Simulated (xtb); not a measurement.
Intended: chloroform (CHCl3), singlet, geometry from GFN2-xTB, GFN2-xTB in xtb.

Input for xtb:
```
$ xtb mol.xyz --gfn 2 --json

# file mol.xyz
5

C     -0.00102295     0.00710830     0.48100116
H     -0.00334391     0.02323614     1.57233262
Cl     0.00925814     1.67396575    -0.11215631
Cl     1.44662035    -0.84673105    -0.07184825
Cl    -1.45532076    -0.83111035    -0.07825071

# file .CHRG
1
```

Output, abridged:

```
   ID    Z sym.   atoms
    1    6 C      1
    2    1 H      2
    3   17 Cl     3-5

           -------------------------------------------------
          |                Calculation Setup                |
           -------------------------------------------------

           -------------------------------------------------
          |                 G F N 2 - x T B                 |
           -------------------------------------------------

          ...................................................
          :                      SETUP                      :
          :.................................................:
          :  # basis functions                  35          :
          :  # atomic orbitals                  32          :
          :  # shells                           12          :
          :  # electrons                        25          :
          :  max. iterations                   250          :
          :  Hamiltonian                  GFN2-xTB          :
          :  restarted?                      false          :
          :  GBSA solvation                  false          :
          :  PC potential                    false          :
          :  electronic temp.          300.0000000     K    :
          :  accuracy                    1.0000000          :
          :  -> integral cutoff          0.2500000E+02      :
          :  -> integral neglect         0.1000000E-07      :
          :  -> SCF convergence          0.1000000E-05 Eh   :
          :  -> wf. convergence          0.1000000E-03 e    :
          :  Broyden damping             0.4000000          :
          :  net charge                          1          :
          :  unpaired electrons                  0          :
          ...................................................

 iter      E             dE          RMSdq      gap      omega  full diag
   1    -15.7549829 -0.157550E+02  0.450E+00    5.69       0.0  T
   2    -15.7555639 -0.580958E-03  0.262E+00    5.75       1.0  T
   3    -15.7542060  0.135791E-02  0.981E-01    5.68       1.0  T
   4    -15.7561213 -0.191528E-02  0.218E-01    5.74       1.0  T
   5    -15.7561587 -0.374768E-04  0.111E-01    5.77       1.0  T
   6    -15.7561714 -0.126177E-04  0.524E-02    5.77       1.0  T
   7    -15.7561733 -0.193580E-05  0.550E-02    5.77       1.0  T
   8    -15.7561619  0.113856E-04  0.709E-02    5.77       1.0  T
   9    -15.7561742 -0.122453E-04  0.643E-03    5.77       7.0  T
[...]
         :: total energy             -15.727242897122 Eh    ::
[...]
        32                         -0.0653495              -1.7783
      -------------------------------------------------------------
                  HL-Gap            0.2119592 Eh            5.7677 eV
             Fermi-level           -0.6132281 Eh          -16.6868 eV

     #   Z          covCN         q      C6AA      α(0)
     1   6 C        3.590     0.129    19.082     6.330
     2   1 H        0.925     0.253     0.867     1.456
     3  17 Cl       1.176     0.206    93.249    14.774
     4  17 Cl       1.176     0.206    93.249    14.774
     5  17 Cl       1.176     0.206    93.249    14.774

 Mol. C6AA /au·bohr⁶  :       1173.728942
 Mol. C8AA /au·bohr⁸  :      45713.213519
 Mol. α(0) /au        :         52.107215

Wiberg/Mayer (AO) data.
largest (>0.10) Wiberg bond orders for each atom

 ---------------------------------------------------------------------------
     #   Z sym  total        # sym  WBO       # sym  WBO       # sym  WBO
 ---------------------------------------------------------------------------
     1   6 C    3.903 --     3 Cl   1.016     4 Cl   1.016     5 Cl   1.016
                             2 H    0.855
     2   1 H    0.902 --     1 C    0.855
     3  17 Cl   1.323 --     1 C    1.016     4 Cl   0.145     5 Cl   0.145
     4  17 Cl   1.323 --     1 C    1.016     3 Cl   0.145     5 Cl   0.145
     5  17 Cl   1.323 --     1 C    1.016     3 Cl   0.145     4 Cl   0.145
 ---------------------------------------------------------------------------

Topologies differ in total number of bonds
Writing topology from bond orders to xtbtopo.mol

molecular dipole:
                 x           y           z       tot (Debye)
 q only:       -0.002       0.011       0.766
   full:       -0.001       0.006       0.413       1.049
molecular quadrupole (traceless):
                xx          xy          yy          xz          yz          zz
 q only:        0.373       0.000       0.372       0.002      -0.017      -0.745
  q+dip:        0.858       0.000       0.857       0.005      -0.038      -1.715
   full:        1.105       0.000       1.104       0.007      -0.049      -2.209

           -------------------------------------------------
          | TOTAL ENERGY              -15.727242897122 Eh   |
          | GRADIENT NORM               0.027247337689 Eh/α |
          | HOMO-LUMO GAP               5.767704530866 eV   |
           -------------------------------------------------

normal termination of xtb
```

Q: Find the mistake and give the fix.

A: A .CHRG file left from another job sets the charge, as no --chrg was typed. The run ends without an error, but with the wrong result: -15.72724 Eh against -16.28305 Eh for the correct input (348.8 kcal/mol). Signs: gap 5.77 eV in place of 5.63 eV; gradient norm 0.027 Eh/bohr in place of 0.000 Eh/bohr. Mend: delete the file or type --chrg.
```diff
-$ xtb mol.xyz --gfn 2 --json
+$ xtb mol.xyz --gfn 2 --chrg 0 --uhf 0 --json
-# file .CHRG
-1
-
```
